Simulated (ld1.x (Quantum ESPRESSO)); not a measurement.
**Pseudopotential generation for Sn: PAW, PBE, scalar-relativistic.**

Input for ld1.x (Quantum ESPRESSO) 7.5:

```
&input
   title='Sn', zed=50., rel=1, dft='PBE', iswitch=3,
   config='[Kr] 4d10 5s2 5p2',
   nld=3, rlderiv=3.40, eminld=-4.0, emaxld=5.0, deld=0.02
 /
 &inputp
   pseudotype=3, lpaw=.true., tm=.true., lloc=-2, rcloc=1.40,
   nlcc=.true., new_core_ps=.true.,
   which_augfun='BESSEL', rmatch_augfun=1.10,
   file_pseudopw='Sn.UPF', file_wfcaegen='ae.wfc', file_wfcncgen='nc.wfc', file_beta='beta', file_chi='chi', file_wfcusgen='us.wfc'
 /
6
5S  1  0   2.00   0.00  1.35  1.60  0.0
5S  1  0   0.00   0.50  1.35  1.60  0.0
5P  2  1   2.00   0.00  2.40  3.15  0.0
5P  2  1   0.00   2.20  2.40  3.15  0.0
4D  3  2  10.00   0.00  1.65  1.75  0.0
4D  3  2   0.00  -0.10  1.65  1.75  0.0
 &test
   configts(1)='4d10 5s2 5p2'
 /
```

Command:

```bash
ld1.x < Sn.in > Sn.out
```

Output (shortened: banner, matrices, multipoles, cross overlaps and the repeated all-electron block are left out):

```
[... start of the log left out ...]

     Computing logarithmic derivative in   3.38464

       Warning: n=1, l=0 expected 0 nodes, found 1
       Setting wfc to zero for this iteration
       (This warning will only be printed once per wavefunction)

       Zero norm: self consistency problem; state:  2 (l=  0, j=0.0)

       Warning: n=3, l=2 expected 0 nodes, found 1
       Setting wfc to zero for this iteration
       (This warning will only be printed once per wavefunction)

       Zero norm: self consistency problem; state:  2 (l=  0, j=0.0)
       Zero norm: self consistency problem; state:  1 (l=  2, j=0.0)
       Zero norm: self consistency problem; state:  2 (l=  0, j=0.0)

       Warning: n=2, l=1 expected 0 nodes, found 1
       Setting wfc to zero for this iteration
       (This warning will only be printed once per wavefunction)

       Zero norm: self consistency problem; state:  3 (l=  1, j=0.0)
       Zero norm: self consistency problem; state:  2 (l=  0, j=0.0)
       Zero norm: self consistency problem; state:  2 (l=  0, j=0.0)
       Zero norm: self consistency problem; state:  2 (l=  0, j=0.0)
       Zero norm: self consistency problem; state:  1 (l=  2, j=0.0)
       Zero norm: self consistency problem; state:  2 (l=  0, j=0.0)
       Zero norm: self consistency problem; state:  3 (l=  1, j=0.0)
       Zero norm: self consistency problem; state:  1 (l=  2, j=0.0)

 %%%%%%%%%%%%%%%%%%%%%%%%%%%%%%%%%%%%%%%%%%%%%%%%%%%%%%%%%%%%%%%%%%%%%%%%%%%%%%
     Error in routine new_paw_hamiltonian (1):
     negative rho
 %%%%%%%%%%%%%%%%%%%%%%%%%%%%%%%%%%%%%%%%%%%%%%%%%%%%%%%%%%%%%%%%%%%%%%%%%%%%%%

     stopping ...
```

The run stopped because the pseudo-density turned negative during the self-consistent test, most likely because a state had been found with a wrong node count and its wave set to zero before.

The run took about 0.52 s on one core of a shared server CPU.
